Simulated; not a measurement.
C+, configuration [He] 2s1.5 2p1.5 (fractional occupations, a model configuration).

Method: Dirac Kohn-Sham, SOGGA, spin-unpolarised, spherical densities, finite nucleus; open shells fill j = l - 1/2 first; Fermi nuclear charge, rms radius 2.4702 fm; computed with a radial shooting solver on a logarithmic mesh with Libxc functionals.

Energy parts (hartree):
total: -37.00430
kinetic: 36.92923
electron-nucleus: -84.32574
Hartree: 14.91654
exchange-correlation: -4.52432

Orbitals (lengths in bohr, moments of r in powers of bohr; r(max) is where P^2 peaks):
| orbital | occ. | eigenvalue (hartree) | <r> | r(max) | small-component weight |
|---|---|---|---|---|---|
| 1s1/2 | 2 | -10.54480 | 0.2711 | 0.1744 | 4.23e-04 |
| 2s1/2 | 1.5 | -0.94001 | 1.468 | 1.179 | 5.01e-05 |
| 2p1/2 | 1.5 | -0.61941 | 1.510 | 1.117 | 4.11e-05 |
| 2p3/2 | 0 | -0.61899 | 1.511 | 1.118 | 4.10e-05 |

The highest occupied level is 2p1/2 at -16.855 eV. The density falls to 0.001 e/bohr^3 at r = 3.22 bohr. The electron density at the nucleus is 128.6 e/bohr^3. Summed over all electrons, <r^2> = 8.336 bohr^2, which gives a Langevin (diamagnetic) susceptibility term of -6.6 x 10^-6 cm^3/mol.

The run behind this took 0.05 s of wall time on one thread (processor not recorded).
